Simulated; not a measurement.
Match the barriers

Saddle point of C2H9AlClN, singlet (C₂H₆AlCl ([CH3][Al]([CH3])[Cl]) + NH₃ → CH₅AlClN ([CH3][Al]([NH2])[Cl]) + CH₄; bonds formed: C2–H5; dative contacts that become bonds: Al1–N6; bonds broken: Al1–C2, H5–N6), PBE0-D4/def2-TZVP structure:

Al1  (0.286, -0.611, 0.118)
C2  (0.094, 1.358, 0.970)
C3  (-1.467, -1.356, -0.255)
Cl4  (1.678, -1.672, 1.326)
H5  (0.767, 1.073, -0.246)
N6  (1.213, 0.300, -1.262)
H7  (-0.770, 1.948, 0.658)
H8  (0.878, 2.028, 1.332)
H9  (-0.215, 0.796, 1.866)
H10  (-1.382, -2.323, -0.759)
H11  (-2.034, -1.524, 0.666)
H12  (-2.067, -0.702, -0.894)
H13  (2.216, 0.215, -1.348)
H14  (0.804, 0.471, -2.171)
(Å)

Basis: def2-TZVPP, with def2-QZVPP for the basis limit; cores frozen in the correlated methods. B3LYP uses VWN-RPA correlation. Extrapolation: Hartree–Fock as exp(−7.88 √X), correlation as X^−2.97. Four methods, as single points on the PBE0-D4 structures, gave these electronic barriers from the start structure: 24.58, 33.97, 38.17, 46.72 kcal/mol.

Q: The methods were, in alphabetical order, B3LYP-D4, BHLYP-D4, HF, SPW92. Which gave which? (Judge from chemistry; the calculation decides.)

A: The calculation gives: SPW92 24.58; B3LYP-D4 33.97; BHLYP-D4 38.17; HF 46.72 kcal/mol. For comparison, CCSD(T) at an estimated basis limit (MP2 extrapolated from triple and quadruple zeta, plus CCSD(T) − MP2 in triple zeta) gives 35.70 kcal/mol.

No T1 diagnostic of these runs exceeds 0.010.

The step is the kind of exchange with an N–H group that builds nitride films in atomic layer and chemical vapour deposition.

Labels in which every atom is bracketed show which atoms are joined, not bond orders.

For scale, one of the runs: CCSD(T)/def2-TZVPP, 303 basis functions, launched by `dft run in.yaml --threads 8 --pin off --events-out ev --progress --plain --max-ram 19148MiB`. Time: 55 s of wall clock on 8 CPU threads of an Intel Xeon 6975P-C; the host was shared. Peak host memory: 11 GiB.
